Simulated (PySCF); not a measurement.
Isomers of C6H8Ge side by side.

PySCF, CAM-B3LYP/def2-SVPD, density fitting, gas phase; each molecule at its own PBE0-D3(BJ)/def2-SVP geometry, one conformer. Singlet excitations by full TDDFT with frozen cores and triplets by Tamm–Dancoff TDDFT. 

Torsions of the conformers computed, which needn't be the lowest (atom-mapped SMILES):
- `[CH2:1]=[CH:2][C:3]1=[CH:4][GeH2:5][CH:6]=[CH:7]1`: C1–C2–C3–C4 177°

The conformers of `C#CC1=C[CH2][GeH2][CH2]1` and `C#C[C@H]1C=C[CH2][GeH2]1` aren't listed.

Reference: `C#CC1=C[CH2][GeH2][CH2]1`, with HOMO energy -7.95 eV, LUMO energy 0.41 eV, lowest singlet excitation 5.53 eV, lowest triplet excitation 3.40 eV and mean polarisability 100.4 au.

Changes against it:

| molecule | Δ electronic energy (kcal/mol) | Δ HOMO energy (eV) | Δ LUMO energy (eV) | Δ lowest singlet excitation (eV) | Δ lowest triplet excitation (eV) | Δ mean polarisability (au) |
| --- | --- | --- | --- | --- | --- | --- |
| [H][Ge]([H])([H])[c]1ccccc1 | -49.6 | -0.61 | +0.04 | -0.14 | +0.64 | -0.5 |
| C#C[C@H]1C=C[CH2][GeH2]1 | +4.6 | -0.41 | +0.62 | +0.56 | +0.93 | -3.6 |

Rows whose labels were lost:

| row | Δ electronic energy (kcal/mol) | Δ HOMO energy (eV) | Δ LUMO energy (eV) | Δ lowest singlet excitation (eV) | Δ lowest triplet excitation (eV) | Δ mean polarisability (au) |
| --- | --- | --- | --- | --- | --- | --- |
| P | -12.6 | +0.22 | -0.96 | -1.13 | -0.84 | +3.2 |
| Q | +19.2 | -0.91 | +0.48 | +0.49 | +1.61 | -0.7 |

Problem. Which row belongs to which of `C#[C][Ge@H]([CH3])[C]#CC` and `C=CC1=[CH][GeH2][CH]=C1`?

Solution. P = `C=CC1=[CH][GeH2][CH]=C1` and Q = `C#[C][Ge@H]([CH3])[C]#CC`. P and Q are told apart most clearly by the electronic energy (-12.6 against +19.2 kcal/mol).

Problem. Which row has the smallest HOMO–LUMO gap and which the largest, and does the HOMO or the LUMO shift more there?

Solution. Smallest, counted from the reference: P, -1.18 eV (HOMO +0.22, LUMO -0.96), the larger shift being that of the LUMO. Largest: Q, +1.39 eV (HOMO -0.91, LUMO +0.48), the larger shift being that of the HOMO.

Run times: 5 timed runs behind this (TDDFT CAM-B3LYP/def2-SVPD; inputs of 15 atoms) took 82 s to 9 min of wall time each (median 4 min), on one thread of various Arm Neoverse and Intel Xeon processors. The hosts were shared with other jobs, which can slow a run.
